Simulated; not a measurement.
Consider the cleavage of the Si–Si bond: `CS[SiH2][SiH2]S` + `OCS` → `SCO[SiH2]S` + `CS[SiH3]`.

Computed with an electronic-structure code on PBE0-D4/def2-TZVP structures; ΔE is electronic, products minus reactants. CCSD(T)/CBS is the MP2 limit (def2-TZVPP, def2-QZVPP) plus CCSD(T) − MP2 in def2-TZVPP, frozen cores. Each species was taken in one conformer, which may not be the lowest.

`CS[SiH2][SiH2]S`:

Z-matrix (Å, degrees):
```
C
S 1 1.816
H 1 1.089 2 106.7
H 1 1.091 2 111.2 3 118.5
H 1 1.090 2 111.0 3 -118.6
Si 2 2.137 1 99.6 3 177.6
Si 6 2.347 2 108.2 1 59.6
H 6 1.485 2 105.2 1 178.7
H 6 1.490 2 110.8 1 -62.8
S 7 2.140 6 106.1 2 36.7
H 7 1.487 6 112.2 2 155.7
H 7 1.490 6 110.7 2 -84.4
H 10 1.352 7 92.6 6 -17.2
```

`OCS`:

```xyz
7

O    -0.635    1.042   -0.236
C     0.210   -0.079   -0.291
S    -0.530   -1.468    0.569
H    -0.189    1.775   -0.672
H     0.354   -0.438   -1.318
H     1.192    0.132    0.143
H    -0.403   -0.963    1.806
```

`SCO[SiH2]S`:

Z-matrix (Å, degrees):
```
C
O 1 1.402
S 1 1.807 2 114.4
H 1 1.094 2 111.7 3 -124.3
H 1 1.091 2 108.1 3 116.5
Si 2 1.641 1 124.4 3 97.6
H 3 1.343 1 96.1 2 -76.6
S 6 2.135 2 114.0 1 -56.5
H 6 1.476 2 104.6 1 -179.0
H 6 1.485 2 111.2 1 59.0
H 8 1.345 6 94.6 2 -64.7
```

`CS[SiH3]`:

```xyz
9

C     0.351    0.601   -1.355
S     0.412    1.202    0.357
Si   -0.323   -0.527    1.349
H     0.998   -0.266   -1.491
H     0.712    1.412   -1.987
H    -0.669    0.353   -1.649
H    -0.338   -0.205    2.796
H     0.552   -1.703    1.094
H    -1.696   -0.867    0.885
```

```csv
level,ΔE (eV)
CCSD(T)/def2-TZVPP,-1.07
CCSD/CBS(def2),-1.07
```

Question: What does CCSD(T)/CBS give? (An estimate is asked.)

Answer: Computed: -1.04 eV. The listed levels differ from it by -0.03, -0.03 eV.

Largest T1 diagnostic among the species: 0.012.

The D4 term adds +0.05 eV with B3LYP and +0.03 eV with PBE0; it sums over pairs of atoms, weighted by their polarisabilities, and B3LYP, whose exchange is more repulsive, gets the larger term. From PBE to PBE0 (25 % exact exchange), in def2-TZVPP and without D4, ΔE moves by −0.06 eV. In def2-TZVPP, CCSD(T) changes the Hartree–Fock value by +0.28 eV (the triples alone add +0.04 eV) and MP2 changes it by +0.22 eV.

B3LYP here is the variant with VWN-RPA as its local correlation; programs differ in this.

CCSD(T)/CBS has its own doubt, a few kJ/mol and more with outer-core shells, so smaller differences from it don't rank the levels.

Wall times of runs on species here (7 to 13 atoms): PBE0-D4/def2-TZVPP single point (4 runs), 1.2 to 10 s each; MP2/def2-QZVPP single point (4 runs), 6.5 to 88 s each; PBE0-D4/def2-TZVP vibrational analysis (2 runs), 35 to 39 s each; PBE0-D4/def2-TZVP relaxation (4 runs), 6.5 s to 2.9 min each; CCSD(T)/def2-TZVPP single point (4 runs), 12 s to 15 min each. They ran on 2 to 4 threads of various Arm Neoverse and Intel Xeon processors. The hosts were shared, and the program was a development build.
